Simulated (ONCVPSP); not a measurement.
# Building the ONCV potential for Bi (Z = 83) (PBEsol, fully relativistic).

| Quantity | Value |
| --- | --- |
| Element | bismuth |
| Generator | ONCVPSP 4.0.1 |
| Type | optimised norm-conserving Vanderbilt (ONCV) |
| Functional | PBEsol |
| Relativity | fully relativistic |
| Frozen core | [Xe] 4f14 |
| Valence charge | 15 |
| Reference configuration | 5d10 6s2 6p3 |
| Partial waves | 6s: rc 2.00 bohr, ncon 4, nbas 8, qcut 3.8 1/bohr, 1 projector; 6p: rc 2.60 bohr, ncon 4, nbas 8, qcut 3.6 1/bohr, 2 projectors, debl 1.1 Ha; 5d: rc 1.50 bohr, ncon 3, nbas 8, qcut 12.1 1/bohr, 2 projectors, debl 3 Ha |
| Local potential | polynomial inside 1.20 bohr (lpopt 5, dvloc0 -1 Ha) |
| Core correction | Teter function, fcfact 4.75, rcfact 1.5 |

Open shells are filled in proportion to 2j + 1.

All-electron outer shells of the reference configuration (PBEsol, scalar-relativistic, ld1.x):

```
shell  level (eV)  outermost node (bohr)  outermost maximum (bohr)
   4f     -152.63                      –                      0.34
   5p      -95.82                   0.48                      0.86
   5d      -27.06                   0.51                      1.03
   6s      -14.53                   0.98                      1.86
   6p       -4.60                   1.14                      2.44
```

(1) Does this generation succeed?

Results:

(1) No. ONCVPSP 4.0.1 stopped with "ERROR pspot: first pseudo wave function has node, program will stop": the optimised pseudo-wave of the first projector has a node, so the radial equation cannot be inverted for a potential. It happened in the s channel.

Timing: the ONCVPSP run behind this lasted 0.4 s of wall time on one thread (processor not recorded). The command was `oncvpspr.x < Bi.dat > Bi.out`.
